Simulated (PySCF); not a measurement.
C3H6OSi, SMILES C1=C[SiH2]CO1.

Geometry: PBE0-D3(BJ)/def2-SVP. The structure was generated by enumeration, and PubChem lists no compound with its InChIKey, so it may never have been made. One conformer was computed; it need not be the lowest.

Two levels are set side by side: TDDFT-PBE/def2-SVPD (PySCF) and TDDFT-PBE0/def2-SVPD (PySCF). Vertical, same geometry. The lowest singlet is HOMO→LUMO+1 100 % with PBE and HOMO→LUMO+1 90 % with the other functional; states are paired by order. Differences are taken from unrounded values.

```csv
quantity,TDDFT-PBE0,TDDFT-PBE,TDDFT-PBE minus TDDFT-PBE0
lowest singlet excitation (eV),5.95,5.29,-0.66
lowest triplet excitation (TDA) (eV),4.03,4.03,-0.01
first bright state (f over 0.05) (eV),6.01,5.62,-0.39
its oscillator strength,0.14,0.11,-0.03
```

A lower first singlet is the usual sign of a functional without exact exchange. Differences between two approximate levels are no errors against the true value.

Rough cost on one machine, each run with all the roots and properties that it gave: TDDFT-PBE0 against TDDFT-PBE about 3 times.
